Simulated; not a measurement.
Consider the redistribution: `[CH3][In]([F])[c]1ccccc1` + `[F][Zr]([F])([F])[SeH]` → `[CH3][In]([F])[SeH]` + `[F][Zr]([F])([F])[c]1ccccc1`.

Isolated molecules relaxed with PBE0-D4/def2-TZVP; ΔE leaves out vibrations. CBS: MP2 limit from def2 TZ/QZ plus the TZ coupled-cluster correction, frozen cores. Elements past krypton have def2 core potentials. For In, Se, Zr outer-core shells are correlated without core-valence functions, which leaves a few kJ/mol of doubt a bond. Scalar relativity is left out up to krypton. One conformer a species, not always the lowest.

`[CH3][In]([F])[c]1ccccc1`:

```xyz
17

C     1.341   -3.134    1.736
In    0.526   -1.842    0.256
F     0.184   -2.855   -1.412
C    -0.091    0.134   -0.183
C    -0.018    1.185    0.731
C    -0.443    2.459    0.380
C    -0.947    2.695   -0.890
C    -1.025    1.658   -1.809
C    -0.600    0.385   -1.459
H     0.659   -3.216    2.583
H     2.297   -2.751    2.097
H     1.486   -4.116    1.289
H     0.372    1.021    1.731
H    -0.381    3.268    1.100
H    -1.279    3.690   -1.165
H    -1.419    1.842   -2.803
H    -0.662   -0.423   -2.181
```

`[F][Zr]([F])([F])[SeH]`:

Z-matrix (Å, degrees):
```
Zr
F 1 1.887
F 1 1.891 2 111.5
F 1 1.891 2 111.5 3 120.0
Se 1 2.579 2 106.8 3 -120.0
H 5 1.474 1 87.8 2 179.8
```

`[CH3][In]([F])[SeH]`:

Cartesian coordinates in Å:
```
C -0.713 1.221 -0.774
In 0.306 -0.373 0.200
F 2.185 -0.620 -0.308
Se -0.265 -2.100 1.898
H -1.776 1.201 -0.540
H -0.280 2.165 -0.442
H -0.565 1.121 -1.849
H 1.108 -2.616 1.814
```

`[F][Zr]([F])([F])[c]1ccccc1`:

```xyz
15

F     2.166   -1.933   -2.332
Zr    1.949   -0.103   -1.871
F     3.514    0.641   -1.092
F     1.373    0.955   -3.340
C     0.365   -0.032   -0.352
C    -0.045    1.193    0.190
C    -1.043    1.257    1.151
C    -1.654    0.090    1.588
C    -1.267   -1.136    1.067
C    -0.268   -1.194    0.106
H     0.417    2.123   -0.135
H    -1.345    2.215    1.558
H    -2.434    0.137    2.339
H    -1.745   -2.047    1.410
H     0.018   -2.166   -0.288
```

| species | CCSD(T)/CBS(def2) energy (Eh) |
| --- | --- |
| `[CH3][In]([F])[c]1ccccc1` | -560.82657 |
| `[F][Zr]([F])([F])[SeH]` | -2747.96381 |
| `[CH3][In]([F])[SeH]` | -2730.84598 |
| `[F][Zr]([F])([F])[c]1ccccc1` | -577.94038 |

Task: Work out ΔE.

Result: ΔE = (-2730.84598) + (-577.94038) − (-560.82657) − (-2747.96381) = 0.00402 Eh = +10.6 kJ/mol.

Largest T1 diagnostic among the species: 0.016.

At CCSD(T), def2-SVP lies −15.5 kJ/mol from the extrapolated value and def2-TZVPP +2.8 kJ/mol. Leaving LDA and LC-ωPBE aside and taking each functional with its dispersion term where it has one, the values, not all of them listed here, spread over 6.8 kJ/mol, from BHLYP-D4 to PBE-QIDH. LDA lies +7.1 kJ/mol from PBE without D4.

Wall-clock times of runs on species here (6 to 17 atoms): PBE0-D4/def2-TZVPP single point (4 runs), 3.3 to 4.7 s each on 2 to 4 threads, plus one NVIDIA H100 GPU for 2 of the runs; LC-wPBE/def2-TZVPP single point (4 runs), 2.9 to 6 s each on 2 to 4 threads, plus one NVIDIA H100 GPU for 2 of the runs; PBE0-D4/def2-TZVP relaxation (4 runs), 16 s to 1.9 min each on 2 to 4 threads, plus one NVIDIA H100 GPU for 2 of the runs; CCSD(T)/def2-TZVPP single point (4 runs), 26 s to 4.4 min each on 2 to 4 threads, plus one NVIDIA H100 GPU for 2 of the runs. They ran on AMD EPYC 7R13 or Arm Neoverse V1 (where recorded). Some hosts and some GPUs were shared with other jobs. The program was a development build.
